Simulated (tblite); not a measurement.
Compound: C5H4ClO3P.
Z-matrix (Å and degrees, GFN2-xTB geometry), rows numbered from 1:
```
C 
O   1  1.4204
C   2  1.3346  1  115.86
O   3  1.2060  2  124.60  1     0.10
C   3  1.4733  2  111.93  1  -179.93
C   5  1.3679  3  126.00  2  -179.92
P   6  1.7583  5  111.83  3   179.98
C   7  1.7289  6   86.18  5    -0.01
Cl  8  1.7025  7  127.74  6  -179.96
O   8  1.3328  7  116.81  6    -0.00
H   1  1.0866  2  106.15  3  -179.89
H   1  1.0919  2  110.31  3    60.17
H   1  1.0918  2  110.31  3   -59.96
H   6  1.0738  5  122.42  3    -0.03
```

Level: GFN2-xTB in tblite, geometry and Hessian alike; calculated harmonic values, unscaled, isolated species. Errors from tens to a few hundred cm⁻¹ against measured bands are possible. One conformer, not necessarily the lowest.

Harmonic wavenumbers (cm⁻¹): 39.5, 53.8, 90.6, 97.0, 187.3, 225.5, 230.0, 285.2, 343.0, 379.2, 444.6, 500.9, 543.0, 682.4, 711.6, 747.0, 809.2, 852.2, 910.2, 1011.8, 1071.4, 1094.6, 1122.1, 1147.0, 1179.4, 1191.4, 1284.1, 1387.0, 1438.6, 1459.8, 1484.8, 1743.2, 2979.5, 2991.0, 3049.7, 3151.5.

A = 1916, B = 581.2, C = 447.1 MHz; mass 177.959 u (most abundant isotopes); point group Cs, symmetry number 1.

Q: Zero-point energy?

A: ½Σν̃ = 18460 cm⁻¹ = 52.78 kcal/mol.

Q: Entropy at 273.15 K, 1 bar (ideal gas, RRHO, classical rotation)?

A: Translation 41.03, rotation 30.59, vibration 28.42: S = 100.0 cal/(mol K).

Q: And Cp and H(273.15 K) − H(0)?

A: Cp = 34.41 cal/(mol K), of which vibrations give 26.47 (their classical limit is 36 R = 71.5); H(273.15 K) − H(0) = 6.09 kcal/mol without the zero-point energy, 3.92 from vibrations.

Q: Which modes carry the vibrational entropy at 273.15 K?

A: 39.5 cm⁻¹: 5.11; 53.8 cm⁻¹: 4.50; 90.6 cm⁻¹: 3.48; 97.0 cm⁻¹: 3.34; 187.3 cm⁻¹: 2.09; 225.5 cm⁻¹: 1.76 cal/(mol K); the other 30 give 8.14 together.

Q: What must be added to the electronic energy to get the Gibbs energy at 273.15 K and 1 bar?

A: ZPE + [H(273.15 K) − H(0)] − T·S = 52.78 + 6.09 − 27.32 = 31.55 kcal/mol.

Q: How do the functions run with temperature in this model?

A: 
```csv
T (K),S (cal/(mol K)),Cp (cal/(mol K)),H − H(0) (kcal/mol),G − H(0) (kcal/mol),ln q(vib)
100,73.9,19.5,1.38,-6.01,2.23
200,90.3,28.4,3.79,-14.27,5.10
300,103.4,36.5,7.04,-23.96,7.79
500,125.3,49.8,15.76,-46.91,12.75
800,151.5,61.2,32.60,-88.61,19.40
1000,165.7,65.6,45.31,-120.36,23.34
```

q(vib) and H(0) count from the zero-point level.

Hindered rotation and anharmonicity are outside this model. Other conformers, if any are populated, would add a mixing term that is left out.

The GFN2-xTB harmonic vibrations run behind this (14 atoms in its input) needed 0.74 s of wall time on one thread of AMD EPYC 7B13. The host was shared, so the time is rough.
